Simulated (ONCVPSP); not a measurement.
# Pa (Z = 91) ONCV: all-electron and pseudo phase curves

ONCVPSP 4.0.1 input, shortened (lines: element, Z, core and valence counts, functional; n l f; lmax; l rc ep ncon nbas qcut; lloc lpopt rc5 dvloc0; l nproj debl; icmod fcfact rcfact), LDA (Perdew-Zunger), scalar-relativistic:

```
  Pa 91.00   14    5        3      upf
    1    0    2.00
    2    0    2.00
    2    1    6.00
    3    0    2.00
    3    1    6.00
    3    2   10.00
    4    0    2.00
    4    1    6.00
    4    2   10.00
    4    3   14.00
    5    0    2.00
    5    1    6.00
    5    2   10.00
    6    0    2.00
    5    3    2.00
    6    1    6.00
    6    2    1.00
    7    0    1.75
    7    1    0.25
    3
    0    3.20    0.00    5    8    1.60
    1    2.50    0.00    4    9    6.00
    2    4.00    0.00    3    7    3.10
    3    1.30    0.00    4    8    7.90
    4    3    1.15    0.00
    0    1    0.30
    1    2    3.40
    2    2    0.90
    3    2    3.70
    0    0.00    0.00
```

The phase is arctan(r·R′/R) of the radial function R(r), unwrapped; energies in Ha, scanned from -2 to 5 Ha. A pole is an energy at which the radial function vanishes at the test radius. The pseudo phase is shifted by a multiple of π to meet the all-electron one at the reference energy, and phase errors are pseudo minus all-electron; the curves can meet again beyond the range given. Levels narrower than the energy grid can be missing from the lists of poles. Where the grid stepped over a known ghost or core level, its pole and its step of π were put in at the level’s energy.

Problem. For each channel, where are the poles, and over which energies does the pseudopotential scatter like the atom?

Solution.

```csv
channel,radius (bohr),reference energy (Ha),"poles, all-electron","poles, pseudo",unbroken range about the reference energy with phases within 0.05 rad,phase error 1 Ha above the reference energy (rad)
s,3.26,-0.17,"-1.68, 0.90, 4.32","0.65, 2.55",-1.5 to 0.6,-0.102
p,2.53,-0.05,"-0.42, 4.03","-0.42, 4.02",the whole range,+0.004
d,4.06,-0.10,"0.05, 1.49, 3.79","-0.17, 0.05, 1.50, 4.06",-0.2 to 2.1,+0.000
f,1.32,-0.10,2.68,2.68,the whole range,-0.000
```

Note: ghosts flagged at negative energy: s at -284.6 eV, s at -57.6 eV, d at -4.7 eV; GHOST(+) flagged for p at 3.9 eV. A true bound ghost makes a file unfit for plane-wave use.

Phases in the p channel:

```tsv
E (Ha)	all-electron	pseudo
-1.98	1.191	1.191
-1.80	1.126	1.126
-1.62	1.017	1.017
-1.44	0.803	0.803
-1.26	0.282	0.282
-1.08	-0.645	-0.645
-0.90	-1.179	-1.179
-0.72	-1.401	-1.401
-0.54	-1.519	-1.519
-0.36	-1.596	-1.596
-0.18	-1.656	-1.656
0.00	-1.709	-1.709
0.18	-1.762	-1.761
0.36	-1.822	-1.821
0.54	-1.896	-1.895
0.72	-1.999	-1.998
0.90	-2.161	-2.158
1.08	-2.446	-2.439
1.26	-2.958	-2.944
1.44	-3.584	-3.570
1.62	-4.003	-3.994
1.80	-4.229	-4.223
1.98	-4.359	-4.355
2.16	-4.443	-4.440
2.34	-4.501	-4.499
2.52	-4.544	-4.542
2.70	-4.577	-4.576
2.88	-4.604	-4.603
3.06	-4.627	-4.626
3.24	-4.646	-4.646
3.42	-4.664	-4.663
3.60	-4.679	-4.679
3.78	-4.694	-4.694
3.96	-4.707	-4.708
4.14	-4.720	-4.721
4.32	-4.733	-4.735
4.50	-4.746	-4.748
4.68	-4.759	-4.763
4.86	-4.773	-4.778
```

Time and hardware: the ONCVPSP run behind this needed 8.8 s of wall time on one thread (processor not recorded).
